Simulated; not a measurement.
The numbers below are computed, except where a source is named.
All-electron atom: Bh4+ in [Rn] 5f14 6d3 (the NIST ground configuration).

Level of theory: scalar-relativistic Kohn-Sham, PBE, spin-polarised, spherical densities, finite nucleus; open shells are filled with parallel spins first (spin-orbit coupling, left out, can overturn this in heavy ions); Fermi nuclear charge, rms radius 5.97 fm (estimated from 0.836 A^(1/3) + 0.57 fm) (a radial shooting solver on a logarithmic mesh with Libxc functionals).

Energy parts (Ry):
total: -82953.0717
kinetic: 105798.1123
electron-nucleus: -217186.9612
Hartree: 29683.6821
exchange-correlation: -1247.9049

Orbitals (lengths in bohr, moments of r in powers of bohr):
orbital  occ.  eigenvalue (Ry)   <1/r>      <r^2>
1s up       1        -12487.88   166.8  0.0001649
1s down     1        -12487.88   166.8  0.0001649
2s up       1        -2488.590   39.42   0.002412
2s down     1        -2488.583   39.42   0.002412
2p up       3        -1929.558   29.47   0.002397
2p down     3        -1929.552   29.47   0.002397
3s up       1        -660.1635   14.21    0.01559
3s down     1        -660.1615   14.21    0.01559
3p up       3        -509.8799   11.50    0.01808
3p down     3        -509.8779   11.50    0.01808
3d up       5        -409.4211   10.43    0.01533
3d down     5        -409.4167   10.43    0.01533
4s up       1        -185.3999   6.228    0.06995
4s down     1        -185.3946   6.228    0.06995
4p up       3        -136.6595   5.191    0.08629
4p down     3        -136.6549   5.191    0.08629
4d up       5        -98.38039   4.662    0.09306
4d down     5        -98.37473   4.662    0.09305
4f up       7        -61.48144   4.313    0.08546
4f down     7        -61.47612   4.313    0.08545
5s up       1        -47.76655   2.926     0.2757
5s down     1        -47.75346   2.926     0.2757
5p up       3        -31.79397   2.433     0.3640
5p down     3        -31.78299   2.433     0.3640
5d up       5        -18.20265   2.063     0.4775
5d down     5        -18.19202   2.064     0.4770
5f up       7         -5.75264   1.576     0.8089
5f down     7         -5.72140   1.584     0.7964
6s up       1        -10.26390   1.281      1.232
6s down     1        -10.19753   1.290      1.219
6p up       3         -6.29476  0.9902      1.926
6p down     3         -6.16524   1.000      1.898
6d up       3         -3.17873  0.6961      3.713
6d down     0         -3.00145  0.6980      3.728
6f up       0         -1.33123  0.3615      12.70
7s up       0         -3.07645  0.5431      6.133
7s down     0         -2.91598  0.5370      6.205
7p up       0         -2.17866  0.4261      9.796
7d up       0         -1.38155  0.3190      18.06

The highest occupied level is 6d up at -43.249 eV. The spin density at the nucleus is -117.0 e/bohr^3 (1s -0.4, 2s -6.3, 3s 2.3, 4s 3.8, 5s 1.1, 6s -117.4). The electron density at the nucleus is 2.567e+07 e/bohr^3 (large components only). For comparison, the ionisation energy in NIST's Atomic Spectra Database is 49.0 eV (semi-empirical). In exact Kohn-Sham theory the highest level is minus the ionisation energy, but local and semilocal functionals leave it too shallow, through self-interaction and a potential that decays too fast; potentials with the right tail come closer. The density falls to 0.001 e/bohr^3 at r = 3.40 bohr.

Cost: the run behind this took 0.5 s on one thread (processor not recorded).
